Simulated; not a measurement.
Molecule: CdTe, charge 0, multiplicity 1. 
Geometry from a B3LYP-D3(BJ)/def2-TZVP optimisation:
```xyz
2

Cd     0.0000     0.0000    -1.3440
Te     0.0000     0.0000     1.2406
```

Property: vertical electron affinity (to the doublet state of charge -1; a negative value means that the extra electron is unbound and the number depends on the basis; each state is the SCF solution reached for its spin; for the singlet the Hartree-Fock reference is unstable and T1 is 0.022), in eV. Correlated levels leave the core frozen unless marked. Open shells are spin-unrestricted. No spin-orbit coupling. Frozen are the shells of the preceding noble gas and the d and f shells that filled before the atom's block. Past Kr the def2 sets carry scalar-relativistic core potentials. Anions need diffuse functions: def2-D sets add few. 

```
level                 program  vertical electron affinity (eV)
--------------------  -------  -------------------------------
PBE/def2-TZVPD        unnamed                             2.28
r2SCAN/def2-TZVPD     unnamed                       (withheld)
B3LYP/def2-TZVPD      unnamed                             2.35
PBE0/def2-TZVPD       unnamed                             2.36
BHLYP/def2-TZVPD      unnamed                             2.31
CAM-B3LYP/def2-TZVPD  unnamed                             2.43
wB97M-V/def2-TZVPD    unnamed                             2.35
wB97X/def2-TZVPD      unnamed                             2.37
CCSD/def2-SVPD        unnamed                       (withheld)
CCSD/def2-TZVPPD      unnamed                       (withheld)
```

Complete the blanks.


- r2SCAN/def2-TZVPD, vertical electron affinity (eV): 2.46
- CCSD/def2-SVPD, vertical electron affinity (eV): 2.18
- CCSD/def2-TZVPPD, vertical electron affinity (eV): 2.20
